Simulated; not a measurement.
Geometry optimisation, DFT PBE-D3(BJ), scalar-relativistic, plane waves, PAW.

Input:

```yaml
crystal:
  lattice:
    - [7.4, 0.0, 0.0]
    - [-3.7, 6.408588, 0.0]
    - [0.0, 0.0, 15.9]
  atoms:
    - { symbol: Sn, position: [0.0, 0.0, 0.1540881] }
    - { symbol: S, position: [0.3333333, 0.1666667, 0.245283] }
    - { symbol: S, position: [0.1666667, 0.3333333, 0.0628931] }
    - { symbol: Sn, position: [0.0, 0.5, 0.1540881] }
    - { symbol: S, position: [0.3333333, 0.6666667, 0.245283] }
    - { symbol: S, position: [0.1666667, 0.8333333, 0.0628931] }
    - { symbol: Sn, position: [0.5, 0.0, 0.1540881] }
    - { symbol: S, position: [0.8333333, 0.1666667, 0.245283] }
    - { symbol: S, position: [0.6666667, 0.3333333, 0.0628931] }
    - { symbol: Sn, position: [0.5, 0.5, 0.1540881] }
    - { symbol: S, position: [0.8333333, 0.6666667, 0.245283] }
    - { symbol: S, position: [0.6666667, 0.8333333, 0.0628931] }
    - { symbol: O, position: [0.5840761, 0.4165504, 0.2861635] }
    - { symbol: H, position: [0.6759295, 0.3637645, 0.2987421] }
    - { symbol: H, position: [0.6636367, 0.5627475, 0.2987421] }
basis:
  ecutwfc: 420.0
kpoints:
  mp_grid: { grid: [2, 2, 1] }
hamiltonian:
  xc: pbe
  dispersion: d3bj
scf:
  occupations: { method: gaussian, width: 0.02 }
  lower_state_search: "off"
relax:
  f_tol: 0.03
  max_steps: 60
  adjacent_minimum: "off"
```

Run as:

```bash
$ dft run input.yaml --threads 2 --pin off --max-ram 5120MiB --backend cpu --events-out ev --progress --plain --runs-dir out
```

Question: Where does it end, and by what steps?

Answer: It converged. Limits of this set-up: coarse k mesh, slab without dipole correction. After 14 steps the energy has fallen by 6.356 eV; O13 moved furthest, 1.93 Å. The start is strongly strained (largest force component 8 eV/Å), so its close contacts needn't be bonds. Parted: S2–O13 (1.96 → 3.45 Å), S11–O13 (1.96 → 3.46 Å), S11–H15 (1.39 → 2.70 Å).

```tsv
step	energy less start (eV)	largest force component (eV/Å)	accepted
0	0.0000	8.151	yes
1	-2.7819	3.536	yes
2	-3.9872	2.265	yes
3	-4.7579	2.645	yes
4	-5.3025	2.106	yes
5	-5.7343	1.410	yes
6	-6.0228	0.707	yes
7	-6.1858	0.373	yes
8	-6.2777	0.265	yes
9	-6.3262	0.117	yes
10	-6.3426	0.207	yes
11	-6.3516	0.124	yes
12	-6.3547	0.071	yes
13	-6.3555	0.032	yes
14	-6.3558	0.010	yes
```

```xyz
15
Lattice="7.4000 0.0000 0.0000 -3.7000 6.4086 0.0000 0.0000 0.0000 15.9000" Properties=species:S:1:pos:R:3
Sn -0.165 0.120 2.094
S 1.658 1.174 3.578
S -0.179 2.259 0.630
Sn -2.025 3.319 2.099
S -0.182 4.384 3.580
S -2.020 5.449 0.629
Sn 3.516 0.113 2.114
S 5.376 1.184 3.569
S 3.518 2.249 0.645
Sn 1.668 3.314 2.115
S 3.525 4.393 3.569
S 1.673 5.456 0.650
O 3.513 2.242 6.281
H 4.323 1.834 5.933
H 3.566 3.159 5.965
```

Whether the end is a true minimum wasn't checked by a vibrational analysis.

The run took 64 s on 2 threads of Intel(R) Xeon(R) CPU @ 2.80GHz (Skylake/Cascade Lake) (shared host), peak memory 1.1 GiB.
